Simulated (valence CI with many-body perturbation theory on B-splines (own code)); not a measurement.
**Pa⁵⁹⁺ in three bases**

Computed by valence CI with perturbative core correlation (CI+MBPT): four valence electrons over a frozen Dirac-Fock core [Ar] 3d10, a basis of 9 s, 9 p, 8 d, 6 f, 3 g, 1 h functions for each j, with the one-electron correlation potential Σ1 (screened to all orders), the two-electron term Σ2, the three-electron term Σ3, Breit, model QED; selected single and double excitations, second order for the rest, scaled by the run's own slope (own B-spline code, finite nucleus).

The last digits are not significant, and no measured levels were compared; by estimate large intervals hold to a few tenths of a per cent, small ones and those within an open d or f shell to about a per cent.

The reference run has the lowest level (4s^2 4p1/2^2) J=0 and an ionisation energy of 4078.90 eV. Its largest variational space holds 19996 state functions.

Levels are named by their leading jj configuration (3d3/2^4 stands for four electrons in 3d with j = 3/2), which in mixed levels can hold well under half, so a name can repeat and another be missing.

Changed runs:
A. basis 6 s, 6 p, 5 d, 3 f, 1 g
B. basis 5 s, 5 p, 4 d, 2 f

Excitation energies of the reference run in cm⁻¹, and shifts in cm⁻¹:

```
                 Level  Reference       A      B
(4s^2 4p1/2 4p3/2) J=1    2318940    -160   -546
(4s^2 4p1/2 4p3/2) J=2    2364700     -40    -67
(4s 4p1/2^2 4p3/2) J=2    3478270    -154   -478
(4s 4p1/2^2 4p3/2) J=1    3635010     -23    +82
(4s^2 4p1/2 4d3/2) J=2    4047050     -39   +197
(4s^2 4p1/2 4d3/2) J=1    4254950    +267  +1560
(4s^2 4p1/2 4d5/2) J=2    4638640    -2.0   +431
(4s^2 4p1/2 4d5/2) J=3    4649440    +125   +987
    (4s^2 4p3/2^2) J=2    4719350    -172   -486
    (4s^2 4p3/2^2) J=0    4818830     -40    +13
(4s 4p1/2^2 4d3/2) J=1    5219710     -77   +181
(4s 4p1/2^2 4d3/2) J=2    5262750     +36   +640
Ionisation energy (eV)    4078.90  -0.049  -0.17
```

Cost: 3 timed runs behind this took 20 to 39 s of wall time each, on one thread of Arm Neoverse V2. The hosts were shared, so the times are rough.
